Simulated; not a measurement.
Problem. The protactinium ion Pa+, configuration [Rn] 5f2 7s2 (the NIST ground configuration). Calculated with a radial shooting solver on a logarithmic mesh with Libxc functionals: Dirac Kohn-Sham, LDA (Slater exchange, Perdew-Wang correlation), spin-unpolarised, spherical densities, finite nucleus; open shells fill j = l - 1/2 first; Fermi nuclear charge, rms radius 5.6995 fm. Some entries of the table are withheld. Estimate them.

orbital  occ.  eigenvalue (eV)  <r^2> (bohr^2)
1s1/2       2        -112552.8       0.0002706
2s1/2       2        -20942.36        0.003992
2p1/2       2        -20212.74             (1)
2p3/2       4        -16591.54             (2)
3s1/2       2        -5270.837         0.02582
3p1/2       2        -4933.813         0.02319
3p3/2       4        -4102.114         0.02934
3d3/2       4              (3)         0.02204
3d5/2       6              (4)         0.02368
4s1/2       2              (5)             (6)
4p1/2       2        -1184.629          0.1199
4p3/2       4        -968.7789          0.1479
4d3/2       4        -723.0746          0.1478
4d5/2       6        -683.2332          0.1568
4f5/2       6        -360.2852             (7)
4f7/2       8        -350.0136             (8)
5s1/2       2        -299.9499          0.5213
5p1/2       2        -241.1643          0.5683
5p3/2       4        -190.6167          0.7028
5d3/2       4        -104.2094          0.9041
5d5/2       6         -96.7690          0.9635
6s1/2       2         -52.7725           2.546
6p1/2       2         -35.8715           3.204
6p3/2       4         -27.5479           4.153
7s1/2       2          -9.9284           15.63
5f5/2       2          -9.8695           2.961
5f7/2       0          -9.1516           3.166

Solution. 
(1) 2p1/2 <r^2> (bohr^2): 0.002753
(2) 2p3/2 <r^2> (bohr^2): 0.003919
(3) 3d3/2 eigenvalue (eV): -3556.449
(4) 3d5/2 eigenvalue (eV): -3386.531
(5) 4s1/2 eigenvalue (eV): -1336.799
(6) 4s1/2 <r^2> (bohr^2): 0.1202
(7) 4f5/2 <r^2> (bohr^2): 0.1519
(8) 4f7/2 <r^2> (bohr^2): 0.1564

Timing: the run behind this took 0.2 s (wall time) on one thread (processor not recorded).
